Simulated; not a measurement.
A set of 12 reactions (substitution), with CCSD(T)/CBS values in kJ/mol:

```
                                                                  reaction     ΔE
                                       `CC(C)Cl` + `CSS` → `CSSC` + `CCCl`    9.8
                             `BCC(B)C` + `O[SiH3]` → `BC(C)O[SiH3]` + `BC`   61.2
                                       `CC(F)OCO` + H–F → `CC(F)OCF` + H₂O    1.4
                    `C/N=C\[SiH2]S` + `C[SeH]` → `C/N=C\[Se]C` + `[SiH3]S`   -4.7
`CC(C)[O][Al]([CH3])[F]` + `CCCC(=O)O` → `CCCC(=O)OC` + `CC(C)[O][AlH][F]`   88.6
         `C[CH2][Zn][F]` + `N[SiH](S)Cl` → `CS[SiH](N)Cl` + `[CH3][Zn][F]`   -6.0
                             `CS[CH2][ZnH]` + H₂Se → `CSC[SeH]` + `[ZnH2]`   28.4
        `C[O][SnH]([Cl])[O]C` + `C#CCO` → `C#CCOC` + `C[O][SnH]([OH])[Cl]`  -11.8
                                     `C=CC(C)=S` + NH₃ → `CC(N)=S` + `C=C`  -18.5
                                        `CCC(O)O` + HCl → `OC(O)Cl` + `CC`   29.9
                                         `CCCCCCl` + H–F → `FCCl` + `CCCC`   59.6
              `CC[Si]SC` + `[OH][SnH2][Br]` → `C[O][SnH2][Br]` + `CC[Si]S`   42.7
```

Computed with an electronic-structure code on PBE0-D4/def2-TZVP structures; ΔE is electronic, products minus reactants. CCSD(T)/CBS is the MP2 limit (def2-TZVPP, def2-QZVPP) plus CCSD(T) − MP2 in def2-TZVPP, frozen cores. This one scheme is used for every species. Double bonds are as drawn, so ΔE can hold a change between cis and trans. Functionals use def2-TZVPP. B3LYP here is the variant with VWN-RPA as its local correlation; programs differ in this. def2 core potentials past Kr. For Br, Se, Sn outer-core shells are correlated without core-valence functions, which leaves a few kJ/mol of doubt a bond. Scalar relativity is left out up to krypton. Each species was taken in one conformer, which may not be the lowest.

**Question.** Give the mean, mean absolute and largest difference (level minus CCSD(T)/CBS, kJ/mol) for: PBE-D4, r2SCAN-D4, ωB97X-V, ωB97M-V, B2PLYP, PBE0, B3LYP, MP2/def2-TZVPP, SCS-MP2/def2-TZVPP, CCSD/def2-TZVPP, HF/def2-QZVPP, HF/CBS(def2), MP2/CBS(def2), CCSD/CBS(def2). (Estimate.)

**Answer.** The calculation gave: 
```tsv
level	mean	mean absolute	largest
PBE-D4	-3.7	6.3	-17.5
r2SCAN-D4	-4.5	5.4	-18.8
ωB97X-V	-5.7	6.1	-16.6
ωB97M-V	-3.3	4.2	-13.6
B2PLYP	-5.9	6.2	-17.7
PBE0	-4.1	5.6	-17.6
B3LYP	-9.5	10.1	-29.3
MP2/def2-TZVPP	1.8	4.0	16.1
SCS-MP2/def2-TZVPP	-2.4	2.7	-5.9
CCSD/def2-TZVPP	-2.3	4.2	-13.1
HF/def2-QZVPP	-14.5	16.4	-71.6
HF/CBS(def2)	-14.5	16.4	-71.5
MP2/CBS(def2)	2.8	5.1	18.6
CCSD/CBS(def2)	-1.3	2.4	-10.6
```

The largest T1 diagnostic in the set is 0.017, for `C=CC(C)=S` (customary mark 0.02).

CCSD(T)/CBS is a level of theory with its own doubt, and the functionals carry their triple-zeta basis error, so these figures describe this set and don't rank the functionals.

Wall-clock times of runs on species here (2 to 17 atoms): PBE-D4/def2-TZVPP single point (47 runs), 0.2 to 17 s each on 2 to 4 threads, plus one NVIDIA H100 GPU for 7 of the runs; wB97X-V/def2-TZVPP single point (47 runs), 0.4 to 39 s each on 2 to 4 threads, plus one NVIDIA H100 GPU for 7 of the runs; MP2/def2-QZVPP single point (32 runs), 3.5 to 77 s each on 2 to 4 threads, plus one NVIDIA H100 GPU for 9 of the runs; PBE0-D4/def2-TZVP vibrational analysis (34 runs), 0.8 s to 9.3 min each on 2 to 4 threads, plus one NVIDIA H100 GPU for one of the runs. They ran on various AMD EPYC, Arm Neoverse and Intel Xeon processors (where recorded). Some hosts and some GPUs were shared with other jobs. The program was a development build.
